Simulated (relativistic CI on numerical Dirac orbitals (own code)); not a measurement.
**Line list: Electric-dipole lines, Cn LIII**

Computed by Dirac-Coulomb-Breit CI, orbitals from a KLI potential per configuration, QED by a radiative potential, unscaled Slater integrals (own radial code, finite nucleus).

Configurations in the expansion (outside the closed core [Ar] 3d10 4s2): 4p⁶4d¹⁰4f¹⁴, 4p⁶4d¹⁰4f¹³5s, 4p⁶4d¹⁰4f¹²5s², 4p⁶4d¹⁰4f¹³5p, 4p⁶4d¹⁰4f¹²5s5p, 4p⁶4d⁹4f¹⁴5s, 4p⁶4d¹⁰4f¹³5d, 4p⁶4d⁹4f¹³5s², 4p⁶4d¹⁰4f¹²5s5d, 4p⁶4d¹⁰4f¹²5p², 4p⁶4d¹⁰4f¹³5f, 4p⁶4d⁹4f¹³5s5p, 4p⁶4d⁹4f¹⁴5p, 4p⁶4d¹⁰4f¹²5p5d, 4p⁶4d¹⁰4f¹³6s, 4p⁶4d⁸4f¹⁴5s², 4p⁶4d¹⁰4f¹³5g, 4p⁶4d⁹4f¹³5s5d, 4p⁶4d⁹4f¹³5p², 4p⁶4d¹⁰4f¹²5d², 4p⁵4d¹⁰4f¹³5s², 4p⁶4d⁹4f¹⁴5d, 4p⁶4d¹⁰4f¹³6p, 4p⁵4d¹⁰4f¹⁴5s, 4p⁶4d⁸4f¹⁴5s5p, 4p⁶4d⁹4f¹³5p5d, 4p⁶4d¹⁰4f¹³6d, 4p⁵4d¹⁰4f¹³5s5p, 4p⁶4d⁹4f¹⁴5f, 4p⁶4d¹⁰4f¹³6f, 4p⁶4d⁸4f¹⁴5s5d, 4p⁶4d⁸4f¹⁴5p², 4p⁶4d⁹4f¹³5d², 4p⁶4d¹⁰4f¹³7s, 4p⁵4d⁹4f¹⁴5s², 4p⁶4d⁹4f¹⁴6s. Levels of other configurations are missing.

```
λ vac (Å)                      Lower                       Upper   A (s⁻¹)        gf  Branching (%)
   19.997     4p⁶4d¹⁰4f¹³5s ³F°3 [5]      4p⁶4d⁹4f¹⁴5s ³D2 [105]  7.96e+12  2.39e+00           92.8
   20.012      4p⁶4d¹⁰4f¹³5p ³G3 [8]     4p⁶4d⁹4f¹⁴5p ³F°2 [118]  8.07e+12  2.42e+00           91.1
   20.771     4p⁶4d¹⁰4f¹³5p ³G5 [10]    4p⁶4d¹⁰4f¹³6s ³F°4 [343]  6.19e+12  3.60e+00           45.8
   23.025    4p⁶4d¹⁰4f¹²5s² ³H6 [14]    4p⁶4d⁹4f¹³5s² ³G°5 [269]  9.25e+12  8.09e+00           95.3
   23.105    4p⁶4d¹⁰4f¹²5s² ³F4 [15]    4p⁶4d⁹4f¹³5s² ³D°3 [270]  6.36e+12  3.56e+00           82.9
   23.374     4p⁶4d¹⁰4f¹³5s ¹F°3 [3]       4p⁶4d⁹4f¹⁴5s ¹D2 [41]  5.73e+12  2.35e+00           95.8
   23.380      4p⁶4d¹⁰4f¹³5p ³D3 [6]      4p⁶4d⁹4f¹⁴5p ³P°2 [95]  6.71e+12  2.75e+00           94.6
   23.408      4p⁶4d¹⁰4f¹³5p ³G4 [7]      4p⁶4d⁹4f¹⁴5p ³F°3 [96]  5.39e+12  3.10e+00           87.0
   23.424     4p⁶4d¹⁰4f¹³5s ³F°4 [2]       4p⁶4d⁹4f¹⁴5s ³D3 [39]  5.24e+12  3.02e+00           91.2
   23.456     4p⁶4d¹⁰4f¹³5p ³G5 [10]     4p⁶4d⁹4f¹⁴5p ³F°4 [237]  4.48e+12  3.32e+00           49.7
   26.865  4p⁶4d¹⁰4f¹²5s5p ⁵I°6 [50]   4p⁶4d¹⁰4f¹²5s5d ⁵K7 [376]  6.77e+12  1.10e+01           97.6
   26.892  4p⁶4d¹⁰4f¹²5s5p ³I°7 [33]   4p⁶4d¹⁰4f¹²5s5d ³K8 [328]  6.97e+12  1.28e+01           99.1
   26.967      4p⁶4d¹⁰4f¹³5p ³D3 [6]     4p⁶4d¹⁰4f¹³5d ³G°4 [65]  2.34e+12  2.30e+00           40.5
   27.019      4p⁶4d¹⁰4f¹³5p ³G4 [7]     4p⁶4d¹⁰4f¹³5d ³G°4 [65]  3.35e+12  3.30e+00           58.0
   27.084      4p⁶4d¹⁰4f¹³5p ³D3 [6]     4p⁶4d¹⁰4f¹³5d ³F°3 [64]  3.62e+12  2.78e+00           79.4
   27.210      4p⁶4d¹⁰4f¹³5p ³G3 [8]     4p⁶4d¹⁰4f¹³5d ³H°4 [80]  5.40e+12  5.39e+00           98.5
   27.263      4p⁶4d¹⁰4f¹³5p ³G4 [7]     4p⁶4d¹⁰4f¹³5d ³H°5 [62]  5.47e+12  6.70e+00           98.7
   30.302    4p⁶4d¹⁰4f¹²5s² ¹I6 [26]  4p⁶4d¹⁰4f¹²5s5p ¹I°6 [209]  5.54e+12  9.91e+00           99.9
   30.430    4p⁶4d¹⁰4f¹²5s² ³H5 [22]  4p⁶4d¹⁰4f¹²5s5p ³H°5 [190]  4.16e+12  6.35e+00           83.6
   30.433    4p⁶4d¹⁰4f¹²5s² ³H6 [14]  4p⁶4d¹⁰4f¹²5s5p ³H°6 [139]  5.19e+12  9.37e+00          100.0
   30.469    4p⁶4d¹⁰4f¹²5s² ³H4 [28]  4p⁶4d¹⁰4f¹²5s5p ³H°4 [229]  5.02e+12  6.29e+00           99.5
   30.470    4p⁶4d¹⁰4f¹²5s² ¹D2 [16]  4p⁶4d¹⁰4f¹²5s5p ¹F°3 [149]  4.93e+12  4.80e+00           91.4
   30.474  4p⁶4d¹⁰4f¹²5s5p ⁵G°6 [31]    4p⁶4d¹⁰4f¹²5p² ⁵H7 [236]  2.97e+12  6.20e+00           76.3
   30.504    4p⁶4d¹⁰4f¹²5s² ³F4 [15]  4p⁶4d¹⁰4f¹²5s5p ³G°5 [143]  4.55e+12  6.98e+00           86.3
   30.577    4p⁶4d¹⁰4f¹²5s² ³F4 [15]  4p⁶4d¹⁰4f¹²5s5p ³F°4 [140]  4.11e+12  5.18e+00           99.9
   30.583    4p⁶4d¹⁰4f¹²5s² ³H4 [28]  4p⁶4d¹⁰4f¹²5s5p ³I°5 [228]  5.25e+12  8.09e+00           99.7
   30.590    4p⁶4d¹⁰4f¹²5s² ¹G4 [23]  4p⁶4d¹⁰4f¹²5s5p ³G°5 [191]  4.32e+12  6.67e+00           84.3
   30.619    4p⁶4d¹⁰4f¹²5s² ³H5 [22]  4p⁶4d¹⁰4f¹²5s5p ³I°6 [184]  5.25e+12  9.58e+00          100.0
   30.632    4p⁶4d¹⁰4f¹²5s² ¹I6 [26]  4p⁶4d¹⁰4f¹²5s5p ¹K°7 [205]  5.01e+12  1.06e+01          100.0
   30.645    4p⁶4d¹⁰4f¹²5s² ³H6 [14]  4p⁶4d¹⁰4f¹²5s5p ³I°7 [136]  5.29e+12  1.12e+01          100.0
   30.654    4p⁶4d¹⁰4f¹²5s² ³F4 [15]  4p⁶4d¹⁰4f¹²5s5p ³D°3 [138]  4.26e+12  4.20e+00           94.0
   30.739    4p⁶4d¹⁰4f¹²5s² ¹I6 [26]  4p⁶4d¹⁰4f¹²5s5p ¹H°5 [202]  4.09e+12  6.37e+00           95.9
   30.748    4p⁶4d¹⁰4f¹²5s² ³H5 [22]  4p⁶4d¹⁰4f¹²5s5p ³G°4 [180]  3.82e+12  4.87e+00           88.5
   30.760    4p⁶4d¹⁰4f¹²5s² ³H6 [14]  4p⁶4d¹⁰4f¹²5s5p ³G°5 [133]  3.55e+12  5.54e+00           82.8
   30.761     4p⁶4d¹⁰4f¹³5s ³F°4 [2]      4p⁶4d¹⁰4f¹³5p ³F4 [13]  2.32e+12  2.96e+00           59.2
   30.859     4p⁶4d¹⁰4f¹³5s ¹F°3 [3]      4p⁶4d¹⁰4f¹³5p ³F4 [13]  1.59e+12  2.05e+00           40.7
   30.870     4p⁶4d¹⁰4f¹³5s ³F°3 [5]      4p⁶4d¹⁰4f¹³5p ³F3 [20]  2.17e+12  2.17e+00           55.9
   30.933     4p⁶4d¹⁰4f¹³5s ³F°2 [4]      4p⁶4d¹⁰4f¹³5p ³F2 [19]  2.97e+12  2.13e+00           79.3
   31.047     4p⁶4d¹⁰4f¹³5s ¹F°3 [3]      4p⁶4d¹⁰4f¹³5p ¹F3 [12]  2.86e+12  2.90e+00           78.7
   31.118     4p⁶4d¹⁰4f¹³5s ³F°4 [2]      4p⁶4d¹⁰4f¹³5p ³G5 [10]  3.80e+12  6.07e+00          100.0
   31.120     4p⁶4d¹⁰4f¹³5s ³F°3 [5]      4p⁶4d¹⁰4f¹³5p ³G4 [18]  3.80e+12  4.97e+00           99.8
   31.216     4p⁶4d¹⁰4f¹³5s ¹F°3 [3]      4p⁶4d¹⁰4f¹³5p ¹D2 [11]  3.35e+12  2.45e+00           99.8
   56.496     4p⁶4d¹⁰4f¹³5p ³F4 [13]     4p⁶4d¹⁰4f¹³5d ³G°5 [93]  7.17e+11  3.77e+00           69.5
   56.516     4p⁶4d¹⁰4f¹³5p ³G4 [18]    4p⁶4d¹⁰4f¹³5d ³H°5 [102]  1.00e+12  5.27e+00           99.6
   56.518     4p⁶4d¹⁰4f¹³5p ³G5 [10]     4p⁶4d¹⁰4f¹³5d ³H°6 [87]  9.98e+11  6.22e+00           99.7
```

Terms are leading LS components. Brackets give the number of a level in order of energy, since labels repeat. The list gives strong lines, with weight on those to low levels, without lines whose two gauges differ by over a factor of 2.5, among the lowest 400 of 4992 levels, so that lines to higher ones, which can be the strongest, are missing. Levels whose partners in the same complex of configurations lie outside the list can be far off, and so can their lines. Rates are taken at the computed energies, electric ones in the length gauge.

At this charge energies of transitions that change n are usually good to better than 1 %, and those within a shell (Δn = 0) to a few per cent.

LS names give the leading component of a level, which can be under half, so a name can repeat, a term be missing and a line seem to break the LS rules.

Timing: the run behind this took 6.6 s of wall time on one thread (processor not recorded).
